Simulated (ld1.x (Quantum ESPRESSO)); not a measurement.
In (Z = 49): RRKJ pseudisation with PBE, scalar-relativistic reference atom.

```json
{"Element": "indium", "Generator": "ld1.x (Quantum ESPRESSO) 7.5", "Type": "norm-conserving RRKJ (Kleinman–Bylander form)", "Functional": "PBE", "Relativity": "scalar-relativistic", "Frozen core": "[Kr] 4d10", "Valence charge": "3", "Reference configuration": "5s1.75 5p1.25", "Partial waves": "5s (bound): rc 0.90 bohr; 5p (bound): rc 2.65 bohr", "Local potential": "all-electron potential smoothed inside 1.10 bohr (lloc = -1)", "Core correction": "Bessel-smoothed model core inside 0.50 bohr"}
```

All-electron outer shells of the reference configuration (PBE, scalar-relativistic, ld1.x):

```
shell  level (eV)  outermost node (bohr)  outermost maximum (bohr)
   4p      -78.57                   0.42                      0.82
   4d      -19.05                   0.40                      0.94
   5s       -8.47                   1.02                      2.16
   5p       -2.70                   1.14                      2.85
```

**Question.** Does the generator finish with these settings?

**Answer.** No. ld1.x (Quantum ESPRESSO) 7.5 stopped with "compute_phi: phi has nodes before r_c": the RRKJ expansion in Bessel functions gave a pseudo-wave with a node inside its radius. The 5s radius of 0.90 bohr lies inside the outermost node of the all-electron wave at 1.02 bohr. Before that it printed "This function has    1 nodes for 0 < r <    0.890".

Run time: the run behind this lasted 0.12 s of wall time on one thread (processor not recorded).
